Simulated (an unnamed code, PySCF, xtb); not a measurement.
Reaction R1 → 2 P1, each structure at its B3LYP-D3(BJ)/def2-TZVP stationary point, reached from a drawn start (curvature not checked).
P1: H2O (SMILES O), charge 0, multiplicity 1.
R1, H4O2 (SMILES O.O) (charge 0, multiplicity 1):
```xyz
6

O     -1.653    -0.017     0.000
H     -0.687     0.077     0.000
H     -1.997     0.882     0.000
O      1.244     0.017     0.000
H      1.546    -0.480     0.768
H      1.546    -0.480    -0.768
```

```tsv
level	reaction energy (kJ/mol)	minus CCSD(T)/CBS(aug-cc-pVTZ, aug-cc-pVQZ)
GFN1-xTB	20.0	-1.0
GFN2-xTB	20.8	-0.2
HF/aug-cc-pVDZ	15.0	-6.0
HF/aug-cc-pVTZ	14.2	-6.8
HF/aug-cc-pVQZ	14.1	-6.9
SVWN5/def2-TZVPPD	33.8	12.8
PBE/def2-TZVPPD	21.2	0.2
PBE-D3(BJ)/def2-TZVPPD	22.9	1.9
PBE-D4/def2-TZVPPD	22.8	1.8
BLYP-D3(BJ)/def2-TZVPPD	20.6	-0.4
BLYP-D4/def2-TZVPPD	20.6	-0.4
revPBE/def2-TZVPPD	14.4	-6.6
revPBE-D3(BJ)/def2-TZVPPD	18.5	-2.5
revPBE-D4/def2-TZVPPD	19.0	-2.0
r2SCAN-D3(BJ)/def2-TZVPPD	22.2	1.2
r2SCAN-D4/def2-TZVPPD	22.1	1.1
B97M-V/def2-TZVPPD	20.8	-0.2
B3LYP/def2-TZVPPD	19.0	-2.0
B3LYP-D3(BJ)/def2-TZVPPD	21.7	0.7
B3LYP-D4/def2-TZVPPD	21.4	0.5
PBE0-D3(BJ)/def2-TZVPPD	22.3	1.3
PBE0-D4/def2-TZVPPD	22.1	1.1
BHLYP-D3(BJ)/def2-TZVPPD	22.5	1.5
M06-2X/def2-TZVPPD	21.3	0.3
CAM-B3LYP/def2-TZVPPD	22.0	1.0
CAM-B3LYP-D3(BJ)/def2-TZVPPD	23.2	2.3
CAM-B3LYP-D4/def2-TZVPPD	23.3	2.3
wB97M-V/def2-TZVPPD	20.9	-0.1
B2PLYP/def2-TZVPPD	20.0	-1.0
B2PLYP-D3(BJ)/def2-TZVPPD	21.3	0.3
B2PLYP-D4/def2-TZVPPD	21.2	0.2
MP2/aug-cc-pVDZ	22.0	1.0
MP2/aug-cc-pVTZ	21.7	0.7
MP2/aug-cc-pVQZ	21.3	0.3
SCS-MP2/aug-cc-pVDZ	20.2	-0.8
SCS-MP2/aug-cc-pVQZ	19.4	-1.6
CCSD/aug-cc-pVTZ	20.5	-0.4
CCSD(T)/aug-cc-pVTZ	21.8	0.8
CCSD(T)/aug-cc-pVQZ	21.3	0.3
CCSD(T)/CBS(aug-cc-pVTZ, aug-cc-pVQZ)	21.0	0.0
```

 The comparison column counts from a level with limits of its own.

P less R. No zero-point or thermal terms. One arrangement of each flexible species, with no search for the lowest. No counterpoise correction.

Frozen-core correlation throughout. CBS: X⁻³ extrapolation of the correlation energy, Hartree–Fock from the larger set.

Programs: the unnamed code with Gaussian orbitals; PySCF for M06-2X and the D3/D4 terms; xtb for the GFN methods. Each number belongs to the level named beside it.
